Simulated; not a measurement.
Exchange energies: the exact (Fock) value of the Kohn-Sham orbitals and density-functional approximations, as 100 (|E| - |E exact|)/|E exact|, negative where the magnitude is too small. Species: Rg [Rn] 5f14 6d10 7s1; Ca17+ [He] 2s1; Md21+ [Hg]. Calculated with a radial shooting solver on a logarithmic mesh with Libxc functionals: non-relativistic Kohn-Sham, exchange-only B88, spin-polarised, spherical densities, point nucleus. Every spin shell is full or empty, so the densities are truly spherical. Functionals are evaluated on that one density, not self-consistently.

| functional | Rg | Ca17+ | Md21+ |
|---|---|---|---|
| exact (hartree) | -586.847 | -14.0565 | -483.449 |
| LDA | -3.29 | -13.19 | -3.57 |
| B88 | +0.02 | -0.39 | +0.02 |
| revPBE | -0.29 | -0.08 | -0.29 |
| PW86 | -0.52 | +0.32 | -0.48 |
| OPTX | +2.24 | -0.24 | +2.09 |
| B86b | -0.05 | -0.48 | -0.05 |
| EV93 | -0.61 | +4.12 | -0.54 |
| TPSS | -0.52 | +0.34 | -0.50 |
| revTPSS | -0.90 | +0.21 | -0.92 |
| r2SCAN | -0.27 | -0.29 | -0.27 |
| MS2 | -0.70 | +0.34 | -0.71 |
| Tao-Mo | -0.84 | +0.44 | -0.86 |
| TASK | -1.62 | -1.90 | -1.72 |
| MVS | +0.01 | -0.41 | 0.00 |

Time and hardware: 3 timed runs behind this took 0.07 to 0.4 s of wall time each, on one thread (processor not recorded).
